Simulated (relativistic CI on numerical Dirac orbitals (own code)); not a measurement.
# Level scheme of Fr67+

These numbers are calculated, not measured: Dirac-Coulomb-Breit CI, separate exchange-only KLI orbitals for each configuration, QED by a radiative potential, unscaled Slater integrals (own radial code, finite nucleus).

Configurations in the expansion (outside the closed core [Ne]): 3s2.3p6.3d2, 3s2.3p5.3d3, 3s.3p6.3d3, 3s2.3p6.3d.4s, 3s2.3p6.3d.4p, 3s2.3p6.3d.4d, 3s2.3p5.3d2.4s, 3s2.3p6.3d.4f, 3s2.3p5.3d2.4p, 3s2.3p5.3d2.4d, 3p6.3d4, 3p5.3d5, 3p5.3d4.4s, 3p6.3d3.4s, 3p5.3d3.4s2. Double excitations out of closed p, d and f shells are left out; levels of such configurations are missing from the list, as are those of other unlisted configurations, and high levels can miss mixing partners. These lack a partner that the ground configuration has and come out too high: 3s2.3p5.3d2.4p, 3s2.3p5.3d2.4d.

The lowest level is 3s2.3p6.3d2 3F_2, with 71 % of that term; Hund's rules for 3s2.3p6.3d2 give 3F with J = 2, in agreement.

```csv
No.,Configuration,Term,J,E (10³ cm⁻¹),%,Lifetime (s),jj configuration (%)
1,3s2.3p6.3d2,3F,2,0.0,71,,3d3/2^2 (100)
2,3s2.3p6.3d2,3P,0,248.0,66,2.96e-02,3d3/2^2 (100)
3,3s2.3p6.3d2,3F,3,1267.8,100,2.75e-08,3d3/2 3d5/2 (100)
4,3s2.3p6.3d2,3P,2,1373.4,50,5.86e-08,3d3/2 3d5/2 (100)
5,3s2.3p6.3d2,1G,4,1406.9,75,4.54e-05,3d3/2 3d5/2 (100)
6,3s2.3p6.3d2,3P,1,1428.1,100,4.62e-08,3d3/2 3d5/2 (100)
7,3s2.3p6.3d2,3F,4,2615.5,75,2.11e-08,3d5/2^2 (100)
8,3s2.3p6.3d2,1D,2,2706.6,47,2.04e-08,3d5/2^2 (100)
9,3p5.3d3(2D),3D°,2,2736.4,28,6.00e-11,3p3/2^3 3d3/2^3 (99)
10,3p5.3d3(4F),5D°,1,2800.7,24,3.80e-11,3p3/2^3 3d3/2^3 (97)
11,3p5.3d3(2D),3P°,0,2831.4,49,1.74e-08,3p3/2^3 3d3/2^3 (99)
12,3p5.3d3(2D),3F°,3,2838.1,25,1.38e-10,3p3/2^3 3d3/2^3 (99)
13,3s2.3p6.3d2,1S,0,2954.3,66,1.56e-08,3d5/2^2 (100)
14,3p5.3d3(4F),5F°,3,3907.8,38,8.25e-11,3p3/2^3 3d3/2^2 3d5/2 (99)
15,3p5.3d3(4F),5G°,4,3964.5,34,1.52e-10,3p3/2^3 3d3/2^2 3d5/2 (99)
16,3p5.3d3(4P),5S°,2,3981.8,25,7.00e-11,3p3/2^3 3d3/2^2 3d5/2 (99)
17,3p5.3d3(4F),5D°,2,4017.9,41,2.83e-11,3p3/2^3 3d3/2^2 3d5/2 (98)
18,3p5.3d3(4F),5D°,1,4031.0,40,3.72e-11,3p3/2^3 3d3/2^2 3d5/2 (99)
19,3p5.3d3(2G),3H°,6,4041.2,42,2.94e-02,3p3/2^3 3d3/2^2 3d5/2 (100)
20,3p5.3d3(2F),3G°,5,4044.0,33,6.24e-11,3p3/2^3 3d3/2^2 3d5/2 (99)
21,3p5.3d3(4F),3G°,3,4057.0,42,7.02e-11,3p3/2^3 3d3/2^2 3d5/2 (99)
22,3p5.3d3(4F),5D°,0,4057.7,40,7.29e-11,3p3/2^3 3d3/2^2 3d5/2 (98)
23,3p5.3d3(2G),3F°,4,4063.6,28,6.02e-11,3p3/2^3 3d3/2^2 3d5/2 (99)
24,3p5.3d3(4F),3G°,4,4125.6,36,1.93e-10,3p3/2^3 3d3/2^2 3d5/2 (99)
25,3p5.3d3(4P),3D°,2,4146.2,33,7.70e-11,3p3/2^3 3d3/2^2 3d5/2 (99)
26,3p5.3d3(2P),3S°,1,4155.8,32,2.61e-11,3p3/2^3 3d3/2^2 3d5/2 (99)
27,3p5.3d3(2G),3G°,3,4160.3,26,4.36e-11,3p3/2^3 3d3/2^2 3d5/2 (98)
28,3p5.3d3(2G),1H°,5,4203.4,32,1.76e-10,3p3/2^3 3d3/2^2 3d5/2 (99)
29,3p5.3d3(2D),3F°,4,4338.4,44,1.88e-10,3p3/2^3 3d3/2^2 3d5/2 (98)
30,3p5.3d3(2D),3P°,2,4379.5,28,4.00e-12,3p3/2^3 3d3/2^2 3d5/2 (98)
31,3p5.3d3(4P),3D°,1,4461.8,44,4.63e-13,3p3/2^3 3d3/2^2 3d5/2 (98)
32,3p5.3d3(2H),3G°,3,4464.3,39,6.26e-13,3p3/2^3 3d3/2^2 3d5/2 (98)
33,3p5.3d3(2G),3F°,2,4488.8,48,4.45e-13,3p3/2^3 3d3/2^2 3d5/2 (99)
34,3p5.3d3(2D),3D°,3,4499.1,30,9.84e-13,3p3/2^3 3d3/2^2 3d5/2 (98)
35,3p5.3d3(2F),3D°,1,4759.0,39,3.53e-13,3p3/2^3 3d3/2^2 3d5/2 (97)
36,3p5.3d3(4F),5F°,4,5197.1,33,2.50e-10,3p3/2^3 3d3/2 3d5/2^2 (99)
37,3p5.3d3(4F),5G°,5,5239.7,47,4.64e-11,3p3/2^3 3d3/2 3d5/2^2 (99)
38,3s2.3p5.3d3,3D°,2,5268.5,31,1.12e-10,3p3/2^3 3d3/2 3d5/2^2 (100)
39,3p5.3d3(4F),5G°,6,5275.5,49,2.85e-08,3p3/2^3 3d3/2 3d5/2^2 (99)
40,3p5.3d3(2H),3I°,7,5342.0,100,7.67e-08,3p3/2^3 3d3/2 3d5/2^2 (100)
41,3p5.3d3(2H),3G°,3,5354.8,24,8.21e-12,3p3/2^3 3d3/2 3d5/2^2 (99)
42,3p5.3d3(4F),3G°,5,5355.3,36,6.36e-11,3p3/2^3 3d3/2 3d5/2^2 (99)
43,3p5.3d3(2D),3F°,4,5365.2,30,2.40e-11,3p3/2^3 3d3/2 3d5/2^2 (99)
44,3p5.3d3(2D),3P°,1,5365.9,61,3.45e-11,3p3/2^3 3d3/2 3d5/2^2 (99)
45,3p5.3d3(2P),3D°,2,5370.4,32,6.33e-12,3p3/2^3 3d3/2 3d5/2^2 (99)
46,3p5.3d3(2D),3D°,3,5423.3,40,2.33e-11,3p3/2^3 3d3/2 3d5/2^2 (98)
47,3p5.3d3(4F),3F°,4,5462.2,44,2.94e-12,3p3/2^3 3d3/2 3d5/2^2 (99)
48,3p5.3d3(2H),3H°,6,5470.0,70,7.19e-08,3p3/2^3 3d3/2 3d5/2^2 (100)
49,3p5.3d3(2F),3F°,3,5481.3,44,5.64e-12,3p3/2^3 3d3/2 3d5/2^2 (99)
50,3p5.3d3(2F),3G°,5,5487.6,68,4.09e-12,3p3/2^3 3d3/2 3d5/2^2 (100)
51,3p5.3d3(4P),3D°,1,5491.6,54,5.11e-11,3p3/2^3 3d3/2 3d5/2^2 (100)
52,3p5.3d3(2F),1G°,4,5491.7,35,3.32e-12,3p3/2^3 3d3/2 3d5/2^2 (99)
53,3p5.3d3(2D),3P°,0,5547.5,76,5.66e-09,3p3/2^3 3d3/2 3d5/2^2 (99)
54,3p5.3d3(2F),3F°,2,5568.5,39,1.95e-11,3p3/2^3 3d3/2 3d5/2^2 (99)
55,3p5.3d3(4F),3G°,3,5609.6,25,1.33e-12,3p3/2^3 3d3/2 3d5/2^2 (98)
56,3p5.3d3(2F),3F°,4,5657.6,45,2.15e-12,3p3/2^3 3d3/2 3d5/2^2 (99)
57,3p5.3d3(2D),1D°,2,5705.5,27,8.13e-13,3p3/2^3 3d3/2 3d5/2^2 (98)
58,3p5.3d3(2H),1H°,5,5718.7,45,1.09e-12,3p3/2^3 3d3/2 3d5/2^2 (99)
59,3p5.3d3(2D),3D°,1,5764.9,37,7.09e-12,3p3/2^3 3d3/2 3d5/2^2 (98)
60,3p5.3d3(4P),3D°,2,5791.5,52,4.49e-13,3p3/2^3 3d3/2 3d5/2^2 (97)
61,3p5.3d3(2D),3F°,3,5796.3,36,1.75e-12,3p3/2^3 3d3/2 3d5/2^2 (99)
62,3p5.3d3(2G),3F°,3,5842.4,34,3.85e-13,3p3/2^3 3d3/2 3d5/2^2 (98)
63,3p5.3d3(4P),3S°,1,5848.6,23,4.05e-13,3p3/2^3 3d3/2 3d5/2^2 (98)
64,3p5.3d3(2D),3D°,2,5852.2,42,2.19e-12,3p3/2^3 3d3/2 3d5/2^2 (98)
65,3p5.3d3(2H),1G°,4,5876.1,45,3.53e-13,3p3/2^3 3d3/2 3d5/2^2 (97)
66,3p5.3d3(2D),3D°,2,5905.9,48,3.95e-13,3p3/2^3 3d3/2 3d5/2^2 (99)
67,3p5.3d3(2F),3D°,1,5954.0,41,3.70e-13,3p3/2^3 3d3/2 3d5/2^2 (98)
68,3p5.3d3(2D),3P°,0,5956.2,85,3.85e-13,3p3/2^3 3d3/2 3d5/2^2 (99)
69,3p5.3d3(2D),1F°,3,5958.9,42,3.68e-13,3p3/2^3 3d3/2 3d5/2^2 (96)
70,3p5.3d3(2G),3H°,6,6567.9,48,1.48e-08,3p3/2^3 3d5/2^3 (99)
```

Energies count from the lowest computed level; ° marks odd parity; lifetimes are radiative, by E1, M1, E2, M2, E3 decay to levels of this space only. Percentages are summed over parent terms; the parents shown are those of the largest component, closed shells are left out there. Filled j subshells are mostly left out of the jj labels.

The mean weight of the leading LS term, summed over parents, in these 70 levels is 45 %, and that of the leading jj configuration (from the same eigenvectors) 99 %, so jj coupling describes them better and the LS labels are nominal.

At this charge energies of transitions that change n are usually good to better than 1 %, and those within a shell (Δn = 0) to a few per cent.

LS names give the leading component of a level, which can be under half, so a name can repeat, a term be missing and a line seem to break the LS rules.

Cost: the calculation behind this needed 1.1 s (wall time) on one thread of Intel Xeon Platinum 8488C (Sapphire Rapids). The host was shared with other jobs, which can slow a run.
